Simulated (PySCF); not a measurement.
# Structure revision by computed shifts

A compound C$_{7}$H$_{13}$ClOSi gives the data below (simulated from a calculation) and was assigned the structure `C/C(=C(\[SiH3])C(=O)Cl)C(C)C`.

$^{13}$C{$^{1}$H} NMR (computed): δ 197.2 (CH), 166.1 (C), 148.2 (C), 27.8 (CH), 24.8 (CH3), 22.6 (CH3), 14.4 (CH3).

$^{1}$H NMR (400 MHz, computed): δ 10.04 (s, 1H), 5.52 (m, 1H), 5.15 (m, 1H), 2.31 (s, 3H), 2.10 (s, 3H), 1.89 (m, 1H), 0.97 (d, 3H).

PySCF 2.14 calculation with PBE0/pcSseg-1 with gauge-including orbitals and geometry: GFN2-xTB; one averaged value for each set of equivalent atoms, non-relativistic, one conformer, no solvent model.

References, each an isolated molecule treated in the same way: $^{1}$H, $^{13}$C against TMS.

Question: Compare with the shifts computed for the proposed structure, pairing carbons in order of shift.

Answer: Mapped SMILES: `[CH3:1]/[C:2](=[C:3](\[SiH3:4])[C:5](=[O:6])[Cl:7])[CH:8]([CH3:9])[CH3:10]`; H(Xn) means a hydrogen on atom n.

```csv
atom,computed for proposal,given list,difference
C5,182.1,197.2,-15.1
C2,169.4,166.1,+3.3
C3,130.7,148.2,-17.5
C8,41.5,27.8,+13.7
C9,22.0,24.8,-2.8
C10,22.0,22.6,-0.6
C1,18.1,14.4,+3.7
```

The rms difference is 10.4 ppm and the largest -17.5 ppm at C3 (α carbon of a C=C–C=O unit). The proposal also would give 6 carbon signals, not 7. The carbon types in order of shift don't match either: C, C, C, CH, CH3, CH3, CH3 for the proposal against CH, C, C, CH, CH3, CH3, CH3 in the data. The proposal doesn't fit.

Question: Which isomer fits?

Answer: SMILES CC(C)=C(C=O)[C@H](C)[SiH2]Cl.

- Carbon types of the structure: 2 × C, 2 × CH, 3 × CH3, leaving 2 H on heteroatoms.
- δC 197.2: aldehyde carbonyl carbon; low-lying n→π* states of the double bond to the heteroatom give a large paramagnetic term (-260 ppm).
- δC 166.1: β carbon of a C=C–C=O unit; conjugation with the carbonyl draws π density from the β position.
- δC 148.2: α carbon of a C=C–C=O unit; the olefinic region.
- δH 10.04: hydrogen on an aldehyde carbonyl carbon; deshielded by the polar, anisotropic C=O bond.

Other isomers checked: C[SiH2]/C=C(/Cl)C(=O)C(C)C (rms 10.6 ppm).

The data come from this structure; uniqueness wasn't tested.

Shifts are as computed. Against solution values, carbons near 30 ppm lie about +3 ppm off and those near 130 ppm about +5 ppm. Of 1309 compounds with measured shifts, 239 miss one by over three times the rms of a fit or turn the order of signals round; such compounds aren't used in these exercises. No couplings were computed; multiplicities are counted from neighbouring protons, with m where these are inequivalent, close in shift, in a saturated or five-membered ring or joined by F or P, and br s for small geminal =CH2 splittings.

Time and hardware: 3 timed runs behind this (PBE0/pcSseg-1 NMR shielding; inputs of 23 atoms) took 68 s to 2.5 min of wall time each, on one thread of various Arm Neoverse processors. The hosts were shared with other jobs.
